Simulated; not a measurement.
Values are calculated unless marked as measured or tabulated.
Species: Pb V. Configuration: [Xe] 4f14 5d10 (the NIST ground configuration). Level of theory: scalar-relativistic Kohn-Sham, revPBE, spin-polarised, spherical densities, point nucleus (a radial shooting solver on a logarithmic mesh with Libxc functionals).

Local quantities along the radius. ELF = 1/(1 + alpha^2) is the electron localisation function; alpha = (tau - tau_W)/tau_unif compares the Pauli kinetic energy density with that of the uniform gas (summed over spins); s = |grad rho|/(2 (3 pi^2)^(1/3) rho^(4/3)) is the reduced gradient. tau is taken from the large components.

| r (bohr) | ELF | alpha | s |
|---|---|---|---|
| 0.0008246 | 1.000 | 0.02118 | 1.018 |
| 0.0009523 | 1.000 | 0.02195 | 0.9404 |
| 0.0011 | 0.999 | 0.02289 | 0.8738 |
| 0.00128 | 0.999 | 0.02412 | 0.8137 |
| 0.001479 | 0.999 | 0.02558 | 0.7654 |
| 0.001708 | 0.999 | 0.02738 | 0.7247 |
| 0.001988 | 0.999 | 0.02976 | 0.6893 |
| 0.002296 | 0.999 | 0.03262 | 0.6623 |
| 0.002652 | 0.999 | 0.03624 | 0.6412 |
| 0.003087 | 0.998 | 0.04120 | 0.6252 |
| 0.003565 | 0.998 | 0.04736 | 0.6155 |
| 0.00415 | 0.997 | 0.05606 | 0.6110 |
| 0.004793 | 0.995 | 0.06729 | 0.6122 |
| 0.005535 | 0.993 | 0.08279 | 0.6188 |
| 0.006444 | 0.989 | 0.1062 | 0.6314 |
| 0.007442 | 0.981 | 0.1385 | 0.6486 |
| 0.008595 | 0.966 | 0.1866 | 0.6702 |
| 0.01001 | 0.935 | 0.2642 | 0.6960 |
| 0.01156 | 0.875 | 0.3775 | 0.7192 |
| 0.01334 | 0.769 | 0.5475 | 0.7334 |
| 0.01554 | 0.608 | 0.8027 | 0.7247 |
| 0.01794 | 0.455 | 1.095 | 0.6773 |
| 0.02072 | 0.357 | 1.343 | 0.5835 |
| 0.02412 | 0.336 | 1.407 | 0.4533 |
| 0.02786 | 0.394 | 1.240 | 0.3450 |
| 0.03217 | 0.511 | 0.9777 | 0.2874 |
| 0.03745 | 0.644 | 0.7437 | 0.2860 |
| 0.04326 | 0.724 | 0.6181 | 0.3246 |
| 0.04996 | 0.740 | 0.5921 | 0.3835 |
| 0.05816 | 0.681 | 0.6846 | 0.4470 |
| 0.06716 | 0.547 | 0.9103 | 0.4784 |
| 0.07819 | 0.395 | 1.238 | 0.4359 |
| 0.0903 | 0.350 | 1.363 | 0.3215 |
| 0.1043 | 0.435 | 1.140 | 0.2236 |
| 0.1214 | 0.599 | 0.8187 | 0.2177 |
| 0.1402 | 0.701 | 0.6528 | 0.2877 |
| 0.1619 | 0.697 | 0.6594 | 0.3912 |
| 0.1885 | 0.546 | 0.9121 | 0.4834 |
| 0.2177 | 0.339 | 1.396 | 0.4527 |
| 0.2514 | 0.296 | 1.543 | 0.2698 |
| 0.2927 | 0.469 | 1.063 | 0.1533 |
| 0.338 | 0.657 | 0.7232 | 0.2002 |
| 0.3904 | 0.719 | 0.6251 | 0.3129 |
| 0.4545 | 0.663 | 0.7122 | 0.4513 |
| 0.5249 | 0.504 | 0.9920 | 0.5615 |
| 0.6061 | 0.338 | 1.401 | 0.5664 |
| 0.7057 | 0.328 | 1.431 | 0.4315 |
| 0.815 | 0.491 | 1.018 | 0.3505 |
| 0.9412 | 0.652 | 0.7299 | 0.3916 |
| 1.096 | 0.696 | 0.6606 | 0.5101 |
| 1.265 | 0.645 | 0.7416 | 0.6659 |
| 1.473 | 0.520 | 0.9605 | 0.8879 |
| 1.701 | 0.359 | 1.337 | 1.192 |
| 1.965 | 0.199 | 2.006 | 1.661 |
| 2.287 | 0.081 | 3.370 | 2.479 |
| 2.642 | 0.026 | 6.136 | 3.857 |
| 3.051 | 0.006 | 12.80 | 6.506 |
| 3.552 | 0.001 | 33.68 | 12.53 |
| 4.102 | 0.000 | 104.8 | 25.96 |
| 4.737 | 0.000 | 416.2 | 60.53 |

On this mesh the ELF has minima near r = 0.024, 0.090, 0.25, 0.71 bohr, which separate the shells, and maxima near 0.050 (0.74), 0.14 (0.70), 0.39 (0.72), 1.1 (0.70).

Self-consistent cycle (total energy in hartree, residual of the potential): 1: -20837.21651, 3e+01; 2: -20870.33459, 1e+01; 3: -20878.83862, 1e+00; 4: -20878.70722, 1e+00; 5: -20878.83878, 4e-02; 6: -20878.84602, 2e-02; 7: -20878.84608, 2e-02; 8: -20878.84615, 3e-03; 9: -20878.84616, 6e-06; 10: -20878.84616, 7e-06; 11: -20878.84616, 7e-06; 12: -20878.84616, 7e-07; 13: -20878.84616, 1e-08.

Timing: the run behind this needed 0.3 s of wall time on one thread of Arm Neoverse V2. The host was shared, so the time is rough.
